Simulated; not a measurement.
`O[SiH2]C#[C][GeH3]` → `C#C[SiH2]O` + `[GeH2]`  (germylene formation by 1,1-elimination)

Isolated molecules relaxed with PBE0-D4/def2-TZVP; ΔE leaves out vibrations. CCSD(T)/CBS is the MP2 limit (def2-TZVPP, def2-QZVPP) plus CCSD(T) − MP2 in def2-TZVPP, frozen cores. DFT in def2-TZVPP. For Ge outer-core shells are correlated without core-valence functions, which leaves a few kJ/mol of doubt a bond. Scalar relativity is left out up to krypton. Each species was taken in one conformer, which may not be the lowest.

CCSD(T)/CBS gives +188.0 kJ/mol.

Problem. Another level gave +175.2 kJ/mol. Which?
A. revPBE-D4/def2-TZVPP
B. LDA (SPW92)/def2-TZVPP
C. PBE-D4/def2-TZVPP
D. r2SCANh-D4/def2-TZVPP

Solution. A. revPBE-D4 175.2, r2SCANh-D4 200.6, PBE-D4 183.0, LDA (SPW92) 217.3 kJ/mol.

Largest T1 diagnostic among the species: 0.012.

Leaving LDA and LC-ωPBE aside and taking each functional with its dispersion term where it has one, the values, not all of them listed here, spread over 49.9 kJ/mol, from BLYP-D4 to PBE-QIDH. LDA lies +40.7 kJ/mol from PBE without D4. From PBE to PBE0 (25 % exact exchange), in def2-TZVPP and without D4, ΔE moves by +10.6 kJ/mol. The D4 term adds +10.2 kJ/mol with B3LYP and +5.6 kJ/mol with PBE0; it sums over pairs of atoms, weighted by their polarisabilities, and B3LYP, whose exchange is more repulsive, gets the larger term.

B3LYP here is the variant with VWN-RPA as its local correlation; programs differ in this.

CCSD(T)/CBS has its own doubt, a few kJ/mol and more with outer-core shells, so smaller differences from it don't rank the levels.

Wall times of runs on species here (3 to 11 atoms): revPBE-D4/def2-TZVPP single point (3 runs), 0.45 to 1.9 s each; LC-wPBE/def2-TZVPP single point (2 runs), 2.5 to 2.6 s each; MP2/def2-QZVPP single point (2 runs), 16 to 21 s each; PBE0-D4/def2-TZVP vibrational analysis (3 runs), 3 s to 2.4 min each. They ran on 2 to 4 threads of Arm Neoverse V1 or Intel Xeon at 2.8 GHz (where recorded). Some hosts were shared, and the program was a development build.
